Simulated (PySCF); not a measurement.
**Tm(NC)3 relaxed at several levels**

Computed with PySCF 2.14.0, def2-SVP on the ligands, density fitting, scalar-relativistic core potentials, no spin-orbit coupling, vacuum. Each row is relaxed at its own level from the same template. Distances are means of the shortest metal–ligand contacts, charges and spins Mulliken's; removal energies are rigid, with the ligand's formal charge and no counterpoise, so too large; for an anion taken off a cation in vacuum most of it is the attraction of opposite charges, and multiply charged cations can part far more cheaply with an electron moved from ligand to metal. lcecp potentials hold a fixed number of 4f electrons in the core, out of states, spins and gaps. Ligands: NC cyanide bound by N.

```tsv
level	basis on the metal	point group	M–NC (Å)	charge on M (e)	removal of one NC (eV)	strongest infrared band, degenerate modes summed (cm⁻¹)	unstable modes (below −25 cm⁻¹)
PBE0	lcecp-1-SVP with ECP58	D3h	2.162	1.37	9.21	2134	0
```

Question: What does the calculation give for BP86, lcecp-1-SVP with ECP58?

Answer: point group: D3h, M–NC (Å): 2.169, charge on M (e): 1.19, removal of one NC (eV): 9.11, strongest infrared band, degenerate modes summed (cm⁻¹): 2030, unstable modes (below −25 cm⁻¹): 0 (lowest -16 cm⁻¹, within noise).
```xyz
7

Tm    0.0000    0.0000    0.0000
N     2.1689    0.0000    0.0000
C     3.3695    0.0000    0.0000
N    -1.0845    1.8783    0.0000
C    -1.6848    2.9181    0.0000
N    -1.0844   -1.8783    0.0000
C    -1.6847   -2.9181    0.0000
```

Members with unstable modes aren't minima as they stand: saddle points kept by symmetry or, where the modes are soft, flat surfaces and noise. One start shape was tried for each, so a minimum needn't be the lowest isomer.

Cost: 8 timed runs behind this (inputs of 7 atoms) took 1.1 to 90 s of wall time each (median 28 s), on 2 threads of Arm Neoverse V2 or Intel Xeon at 2.7 GHz. The hosts were shared with other jobs, which can slow a run.
